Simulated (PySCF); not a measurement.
Job file and geometry (Å, from GFN2-xTB) of an NMR shielding run on `C=CCN[C](=O)[GeH2][CH3]`, C5H11GeNO, GIAO PBE0/pcSseg-1 NMR shielding, non-relativistic, gas phase (PySCF); density fitting, a coarse starting grid and PySCF grid level 2 are the driver's defaults:

```
$ OMP_NUM_THREADS=1 python probes_run.py task.json out

{"job": {"kind": "nmr", "xc": "PBE0", "basis": "pcSseg-1"}, "charge": 0, "multiplicity": 1}
C     -3.015855     0.814944     0.023116
C     -2.957306    -0.502925     0.035930
C     -1.696789    -1.317468     0.010897
N     -0.510280    -0.541729    -0.266170
C      0.435620    -0.281438     0.653410
O      0.446304    -0.775390     1.761770
Ge     1.894814     0.962524     0.075893
C      3.664583     0.201287     0.464735
H     -2.129049     1.428444     0.000122
H     -3.954824     1.339530     0.048989
H     -3.861281    -1.095579     0.074612
H     -1.541208    -1.779628     0.992077
H     -1.795178    -2.117595    -0.733261
H     -0.480412    -0.039290    -1.141045
H      1.745167     2.283949     0.784113
H      1.737884     1.287055    -1.402294
H      4.457599     0.921947     0.283359
H      3.703560    -0.103284     1.507624
H      3.846848    -0.676103    -0.151009
```

Q: Write the output of this run.

A: 
```
coarse grid: 70808 points
cycle   1  E = -2403.0145505536  dE =  3.384e-01  |g| = 1.209e+00  |ddm| = 3.953e+00
cycle   2  E = -2402.2592306498  dE =  7.553e-01  |g| = 2.226e+00  |ddm| = 2.669e+00
cycle   3  E = -2403.1721107405  dE = -9.129e-01  |g| = 4.923e-01  |ddm| = 2.298e+00
cycle   4  E = -2403.2142124801  dE = -4.210e-02  |g| = 1.196e-01  |ddm| = 3.929e-01
cycle   5  E = -2403.2161646908  dE = -1.952e-03  |g| = 4.065e-02  |ddm| = 1.070e-01
cycle   6  E = -2403.2164946782  dE = -3.300e-04  |g| = 1.227e-02  |ddm| = 3.365e-02
cycle   7  E = -2403.2165244432  dE = -2.976e-05  |g| = 2.348e-03  |ddm| = 9.658e-03
cycle   8  E = -2403.2165255213  dE = -1.078e-06  |g| = 7.573e-04  |ddm| = 2.450e-03
final grid: 150376 points
cycle   9  E = -2403.2165413042  dE =  1.248e-07  |g| = 1.195e-03  |ddm| = 2.154e-03
cycle  10  E = -2403.2165405050  dE =  7.992e-07  |g| = 2.347e-03  |ddm| = 2.671e-03
cycle  11  E = -2403.2165416020  dE = -1.097e-06  |g| = 2.661e-04  |ddm| = 1.791e-03
cycle  12  E = -2403.2165416176  dE = -1.559e-08  |g| = 2.205e-05  |ddm| = 1.972e-04
cycle  13  E = -2403.2165416177  dE = -9.959e-11  |g| = 6.992e-06  |ddm| = 1.797e-05
converged SCF energy = -2403.2165416177

GIAO shielding tensors (ppm)
atom      isotropic    diamagn.    paramagn.     s11        s22        s33       span
  0 C       68.652     256.317    -187.664    -46.324     75.631    176.651    222.975
  1 C       42.017     257.207    -215.189    -77.193     49.430    153.815    231.008
  2 C      144.999     244.505     -99.505    117.418    148.433    169.146     51.728
  3 N      117.241     332.090    -214.849      6.245    140.590    204.888    198.643
  4 C        7.885     251.571    -243.686    -74.467      9.517     88.605    163.072
  5 O     -121.161     404.725    -525.886   -508.274   -196.412    341.205    849.479
  6 Ge    1520.946    2756.960   -1236.014   1418.380   1539.592   1604.867    186.487
  7 C      194.460     250.295     -55.835    188.504    195.702    199.174     10.670
  8 H       26.171      34.738      -8.568     24.075     24.388     30.049      5.973
  9 H       26.236      27.469      -1.233     24.166     25.116     29.425      5.260
 10 H       25.525      28.046      -2.521     23.961     25.312     27.302      3.342
 11 H       26.328      30.766      -4.438     21.511     27.511     29.963      8.452
 12 H       28.474      29.816      -1.342     22.158     28.016     35.247     13.089
 13 H       26.774      38.652     -11.878     21.082     28.411     30.828      9.745
 14 H       27.510      30.189      -2.679     21.060     22.934     38.536     17.476
 15 H       27.545      30.890      -3.345     20.744     23.819     38.072     17.328
 16 H       31.422      26.999       4.423     26.052     27.876     40.337     14.285
 17 H       30.887      29.399       1.488     25.284     28.516     38.860     13.576
 18 H       31.255      30.132       1.122     25.935     28.577     39.252     13.318
```

Relativistic effects, spin–orbit coupling among them, are left out; they matter for Ge and for the light atoms bonded to it.

Size and cost of the density-fitted run: 215 basis functions, 40 s wall time on 1 thread of an Arm Neoverse V1, shared host; peak memory 1 GiB.
